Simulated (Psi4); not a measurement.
Input for Psi4:
```
memory 2 GB

molecule {
0 3
  C     0.00386916    0.00066529    0.10150064
  H     0.00046091    0.97908788   -0.31139250
  H    -0.02367585   -0.98307960   -0.29761136
}

set basis def2-sv(p)
set reference uks

energy('r2scan')
print_variables()
```

### Question
Give the nuclear repulsion energy at the level R2SCAN/def2-SV(P) in Psi4.

### Answer
6.2492 Eh

### Question
What is the computed number of basis functions (R2SCAN/def2-SV(P))?

### Answer
18

Neither value depends on the functional or the SCF state: the nuclear repulsion follows from the geometry alone, and the number of basis functions from the atoms and the basis set.
